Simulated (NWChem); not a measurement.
BH2SClF2; SMILES of its parts FB(F)Cl.S

```xyz
7

B      0.6128     0.6369    -0.0120
F      1.2954     0.4159    -1.1140
F      1.1727     0.3696     1.1512
Cl    -0.8655     1.5838    -0.0666
S     -0.6192    -1.9398    -0.0753
H      0.4672    -2.6018     0.3767
H     -1.1283    -1.8092     1.1679
```
Atoms are numbered in this order, from 1.

Results from NWChem. Pople sets run with spherical d functions. Coordinates come from a PBE0/def2-SVP optimisation. Level: PBE0/6-31+G*; rows give the wavelength of the field.

```tsv
field	isotropic polarisability (bohr³)	anisotropy (bohr³)
static	45.1	11.8
1065 nm	45.5	12.1
589 nm	46.6	12.8
400 nm	[?]	[?]
```

Question: Some entries are withheld; supply them.

Answer: 
- 400 nm, isotropic polarisability (bohr³): 48.5
- 400 nm, anisotropy (bohr³): 14.5
